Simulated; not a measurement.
All-electron atom: Po III in [Hg] 6p2.

Method: non-relativistic Kohn-Sham, LDA (Slater exchange, Perdew-Wang correlation), spin-unpolarised, spherical densities, point nucleus; relativity is left out, which matters for an element this heavy; computed with a radial shooting solver on a logarithmic mesh with Libxc functionals.

Energy parts (eV):
total: -562465.95
kinetic: 562291.30
electron-nucleus: -1336428.14
Hartree: 221665.25
exchange-correlation: -9994.36

Orbitals (lengths in bohr, moments of r in powers of bohr):
| orbital | occ. | eigenvalue (eV) | <r> | <r^2> | <1/r> |
|---|---|---|---|---|---|
| 1s | 2 | -83039.87 | 0.01802 | 0.0004340 | 83.40 |
| 2s | 2 | -14093.96 | 0.07571 | 0.006715 | 19.69 |
| 2p | 6 | -13590.45 | 0.06390 | 0.004941 | 19.74 |
| 3s | 2 | -3413.676 | 0.1901 | 0.04113 | 7.677 |
| 3p | 6 | -3171.897 | 0.1807 | 0.03770 | 7.639 |
| 3d | 10 | -2719.037 | 0.1572 | 0.02881 | 7.580 |
| 4s | 2 | -791.5289 | 0.4135 | 0.1924 | 3.402 |
| 4p | 6 | -684.2830 | 0.4153 | 0.1955 | 3.320 |
| 4d | 10 | -485.4198 | 0.4174 | 0.2005 | 3.152 |
| 4f | 14 | -214.2064 | 0.4204 | 0.2094 | 2.860 |
| 5s | 2 | -154.8158 | 0.9016 | 0.9094 | 1.486 |
| 5p | 6 | -117.4626 | 0.9597 | 1.036 | 1.384 |
| 5d | 10 | -55.6222 | 1.152 | 1.522 | 1.136 |
| 6s | 2 | -29.7519 | 2.191 | 5.365 | 0.5796 |
| 6p | 2 | -21.2427 | 2.534 | 7.201 | 0.4972 |
| 7s | 0 | -9.7094 | 4.809 | 25.76 | 0.2650 |
| 5f | 0 | -5.8607 | 3.936 | 18.95 | 0.3349 |

The highest occupied level is 6p at -21.243 eV. Summed over all electrons, <r^2> = 55.52 bohr^2, which gives a Langevin (diamagnetic) susceptibility term of -44 x 10^-6 cm^3/mol. The electron density at the nucleus is 4.258e+05 e/bohr^3.

Time and hardware: the run behind this took 0.15 s (wall time) on one thread of Intel Xeon Platinum 8488C. The host was shared, so the time is rough.
